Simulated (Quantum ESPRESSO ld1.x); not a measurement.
Problem. These are the eigenvalues of the occupied orbitals of an atom or ion with whole-number occupations (eV). Method: Dirac Kohn-Sham, LDA (Slater exchange, Perdew-Zunger correlation), spin-unpolarised, spherical densities, point nucleus; computed with ld1.x of Quantum ESPRESSO 7.5.

orbital  eigenvalue
1s1/2       -119582
2s1/2      -23013.7
2p1/2      -22226.3
2p3/2      -18186.5
3s1/2      -6354.10
3p1/2      -5997.12
3p3/2      -5061.38
3d3/2      -4499.92
3d5/2      -4310.83
4s1/2      -2134.62
4p1/2      -1973.14
4p3/2      -1723.70
4d3/2      -1467.40
4d5/2      -1421.12
4f5/2      -1084.06
4f7/2      -1071.58
5s1/2      -957.643
5p1/2      -889.765
5p3/2      -815.061

Which element is it, and in what charge state? The configuration may be excited. Open shells, if any, are shared by 2j + 1.

Solution. Z = 93, neptunium, charge +27: Np27+ in [Kr] 4d10 4f14 5s2 5p4. The list shows which subshells hold electrons but not how many an open one holds; the 1s level, -4394.6 hartree, gives Z - s = 93.8 by -(Z - s)^2/2, which with screening and relativity narrows Z to a few neighbours, and the depths of the outer levels then fix element, charge and occupations together.

Time and hardware: the calculation behind this took 1.5 s (wall time) on one thread (processor not recorded).
